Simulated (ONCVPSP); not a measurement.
PBE ONCV dataset for gadolinium, fully relativistic all-electron reference.

```json
{"Element": "gadolinium (Gd)", "Generator": "ONCVPSP 4.0.1", "Type": "optimised norm-conserving Vanderbilt (ONCV)", "Functional": "PBE", "Relativity": "fully relativistic", "Frozen core": "[Kr] 4d10", "Valence charge": "18", "Reference configuration": "4f7 5s2 5p6 5d1 6s2", "Partial waves": "5s+6s: rc 2.55 bohr, ncon 5, nbas 10, qcut 6.1 1/bohr, 2 projectors; 5p: rc 1.75 bohr, ncon 4, nbas 7, qcut 4.1 1/bohr, 3 projectors, debl 0.9 Ha; 5d: rc 2.60 bohr, ncon 4, nbas 9, qcut 6.5 1/bohr, 1 projector; 4f: rc 1.45 bohr, ncon 4, nbas 8, qcut 9.7 1/bohr, 2 projectors, debl 1.3 Ha", "Local potential": "polynomial inside 0.95 bohr (lpopt 5, dvloc0 1 Ha)", "Core correction": "Teter function, fcfact 3.25, rcfact 1.1"}
```

Open shells are filled in proportion to 2j + 1.

In the p channel the program set the typed energies aside and used -0.955, 0.250, 1.150 Ha (j = l + 1/2; the other j can differ).

All-electron outer shells of the reference configuration (PBE, scalar-relativistic, ld1.x):

```
shell  level (eV)  outermost node (bohr)  outermost maximum (bohr)
   4d     -147.72                   0.27                      0.56
   5s      -49.74                   0.65                      1.20
   5p      -27.26                   0.70                      1.35
   4f       -8.70                      –                      0.56
   6s       -4.13                   1.60                      3.37
   5d       -2.53                   0.79                      1.95
```

Q: Estimate the cutoffs (Ha) at which the residual kinetic energy of the hardest occupied pseudo-wave falls to 1 and 0.1 mHa per electron.

A: 89 Ha and 135 Ha.

Q: What does a ghost test show?

A: Ghosts flagged at negative energy: s at -181.6 eV; GHOST(+) flagged for p3/2 at 210.6 eV, p1/2 at 326.5 eV. A true bound ghost makes a file unfit for plane-wave use.

Q: Which valence shell sets the plane-wave cutoff?

A: 4f: 89 Ha for 1 mHa per electron, against 38 Ha for 5p.

Its largest configuration-test error is -1.8 meV (4f7 5s2 5p6 5d1 6s0). 1 of 4 tests not solved or not reliable.

Run time: the ONCVPSP run behind this needed 11 s on one thread (processor not recorded).
